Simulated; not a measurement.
All-electron atom: Sn3+ in [Kr] 4d10 5s0.75 5d0.25 (fractional occupations, a model configuration). Method: scalar-relativistic Kohn-Sham, AM05, spin-polarised, spherical densities, finite nucleus; open shells are filled with parallel spins first (spin-orbit coupling, left out, can overturn this in heavy ions); Fermi nuclear charge, rms radius 4.6519 fm; computed with a radial shooting solver on a logarithmic mesh with Libxc functionals.

X-ray form factor f0, the Fourier transform of the density (f0(0) = 47):

| sin(theta)/lambda (1/angstrom) | f0 (electrons) |
|---|---|
| 0.05 | 46.460 |
| 0.1 | 44.976 |
| 0.15 | 42.841 |
| 0.2 | 40.330 |
| 0.25 | 37.656 |
| 0.3 | 34.982 |
| 0.4 | 30.072 |
| 0.5 | 26.086 |
| 0.6 | 23.055 |
| 0.8 | 19.054 |
| 1 | 16.359 |
| 1.25 | 13.475 |
| 1.5 | 10.907 |
| 2 | 7.355 |

The calculation behind this took 0.24 s of wall time on one thread (processor not recorded).
